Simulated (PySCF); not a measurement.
Cost of one run: EPR job, C6H14B.

Method: UKS B3LYP, pcH-1 on B C H, non-relativistic, mean-field spin-orbit, GIAO (PySCF 2.14.0). Geometry: GFN2-xTB. Work: unrestricted SCF, g, hyperfine, density and orbital grids written, density fitting. The input is one job of a driver script: a line of settings, then coordinates in Å.

Command:
```bash
OMP_NUM_THREADS=1 python probes_run.py task.json out
```

Input:
```
{"job": {"kind": "epr", "basis": "pcH-1"}, "charge": 0, "multiplicity": 2}
C     -1.687409    -1.187375    -0.548975
C     -2.089068    -1.057476     0.827086
B     -0.973050     0.101466     0.294045
C     -1.540850     1.564539     0.021649
C      0.556855    -0.093237     0.721275
C      1.542621     0.145963    -0.434634
C      2.992896     0.000148     0.009867
H     -2.371035    -0.888434    -1.327155
H     -1.002081    -1.973439    -0.822659
H     -3.067199    -0.662492     1.051759
H     -1.702882    -1.753691     1.554701
H     -2.549472     1.566008    -0.386089
H     -1.567970     2.154209     0.938535
H     -0.910639     2.122781    -0.669941
H      0.742124    -1.097937     1.110572
H      0.823349     0.604001     1.520953
H      1.388066     1.148361    -0.838065
H      1.337116    -0.567183    -1.236111
H      3.173640    -0.997531     0.405383
H      3.669670     0.164669    -0.826445
H      3.226398     0.723592     0.788480
```

Hardware: one thread, Arm Neoverse V1 (aarch64), on a shared host. PySCF's memory limit was set to 1600 MB.

Q: How large is the basis?

A: 315 functions.

Q: Estimate the wall time.

A: About 91 s. CPU seconds by part: SCF 41, spin–orbit mean field 7.8, g tensor 34, hyperfine 0.5.

Q: Estimate the peak memory.

A: About 1.1 GiB. Peak memory is the resident size of the whole Python process, interpreter and libraries included.

Other jobs ran on the host; a repeat could differ by tens of per cent or more.
